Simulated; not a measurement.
One group Y is varied and pulled off as a radical: Y-Ge(OH)3. All species are isolated molecules in the gas phase. Each species was relaxed from one start; no search for lower structures was made at this level. Strings in code marks are SMILES.

The adiabatic ionisation energy (no zero-point term) from two functionals at the same geometries (B3LYP-D3(BJ)/def2-SVP), both: PBE-D3(BJ)/def2-TZVP and B3LYP-D3(BJ)/def2-TZVP. B3LYP has the VWN-RPA correlation part, as in Gaussian.

```json
[
 {"species": "Y = n-butyl", "B3LYP-D3(BJ)/def2-TZVP (eV)": "9.23"},
 {"species": "Y = vinyl (`[OH][Ge]([CH]=C)([OH])[OH]`)", "B3LYP-D3(BJ)/def2-TZVP (eV)": "9.69"},
 {"species": "Y = allyl", "B3LYP-D3(BJ)/def2-TZVP (eV)": "8.59"}
]
```

### Question
What does PBE-D3(BJ)/def2-TZVP give for each?

### Answer

- Y = n-butyl: 8.88
- Y = vinyl (`[OH][Ge]([CH]=C)([OH])[OH]`): 9.42
- Y = allyl: 8.42
Over these rows, drawn at random from the members with no instability flagged (it was tested for open shells, ions and some series alone), PBE minus B3LYP-D3(BJ): mean -0.26 eV, from -0.34 eV to -0.17 eV.
